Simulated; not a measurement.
Program: an electronic-structure code. Geometries: PBE0-D4/def2-TZVP. ΔE: electronic, gas phase. CCSD(T)/CBS is the MP2 limit (def2-TZVPP, def2-QZVPP) plus CCSD(T) − MP2 in def2-TZVPP, frozen cores. This one scheme is used for every species. DFT in def2-TZVPP. B3LYP here is the variant with VWN-RPA as its local correlation; programs differ in this. Each species was taken in one conformer, which may not be the lowest.

Reaction (ligand exchange at the Si–N bond): `BN(C)[SiH3]` + `OCO` → `OCO[SiH3]` + `BNC`

```tsv
level	ΔE (kJ/mol)	difference from CCSD(T)/CBS
PBE-D4	-37.6	0.7
ωB97X-V	-41.3	-3.0
B2PLYP	-44.7	-6.4
PBE	-40.8	-2.5
r2SCAN	-43.6	-5.3
PBE0	-41.1	-2.8
B3LYP	-48.5	-10.2
HF/def2-TZVPP	-53.1	-14.8
SCS-MP2/def2-QZVPP	-40.6	-2.3
MP2/CBS(def2)	-37.2	1.1
CCSD(T)/CBS	-38.3	0
```

Largest T1 diagnostic among the species: 0.012.

The D4 term adds +5.3 kJ/mol with B3LYP and +2.7 kJ/mol with PBE0; it sums over pairs of atoms, weighted by their polarisabilities, and B3LYP, whose exchange is more repulsive, gets the larger term. In def2-TZVPP, CCSD(T) changes the Hartree–Fock value by +14.9 kJ/mol (the triples alone add +2.1 kJ/mol) and MP2 changes it by +16.0 kJ/mol.

CCSD(T)/CBS has its own doubt, a few kJ/mol and more with outer-core shells, so smaller differences from it don't rank the levels.

Wall-clock times of runs on species here (7 to 12 atoms): PBE-D4/def2-TZVPP single point (4 runs), 0.9 to 4.5 s each; PBE0-D4/def2-TZVP vibrational analysis (3 runs), 28 s to 3.8 min each. They ran on 2 to 4 threads of various AMD EPYC and Arm Neoverse processors (where recorded). Some hosts were shared, and the program was a development build.
